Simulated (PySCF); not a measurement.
Curvature of the energy in the electron number along the halogens, charge +1

Calculated with PySCF 2.14, in def2-TZVPPD, non-relativistic, def2-TZVPPD with the def2 core potential (60 electrons), ECP: one orbital is emptied in steps, and each cell gives the departure of E from the straight line at half an electron, in eV (from a cubic fit). The exact functional gives zero.

```csv
species,orbital,LDA,PBE,r2SCAN,PBE0,BHandHLYP,LC-wPBE,wB97X,UHF
F⁺,2p beta,-2.30,-2.25,-1.99,-1.55,-0.91,-0.89,-0.89,0.51
Cl⁺,3p beta,-1.41,-1.36,-1.24,-0.96,-0.61,-0.23,-0.35,0.25
Br⁺,4p beta,-1.26,-1.21,-1.11,-0.86,-0.56,-0.15,-0.31,0.20
At⁺,6p beta,-1.04,-1.00,-0.89,-0.71,-0.48,-0.04,-0.24,0.15
```

How does the mean departure depend on the functional?

LDA -1.50 eV; PBE -1.46 eV; r2SCAN -1.31 eV; PBE0 -1.02 eV; BHandHLYP -0.64 eV; LC-wPBE -0.33 eV; wB97X -0.45 eV; UHF 0.28 eV. Semilocal functionals are convex (delocalisation error), Hartree-Fock is concave or straight, and exact exchange removes curvature roughly in proportion to its share, so among the functionals the range-separated hybrids usually come closest to zero.

No spin-orbit coupling is included.

Timing: 32 timed runs behind this took 0.21 to 14 s of wall time each (median 2.3 s), on one thread of Arm Neoverse V1 or Arm Neoverse V2. The hosts were shared, so the times are rough.
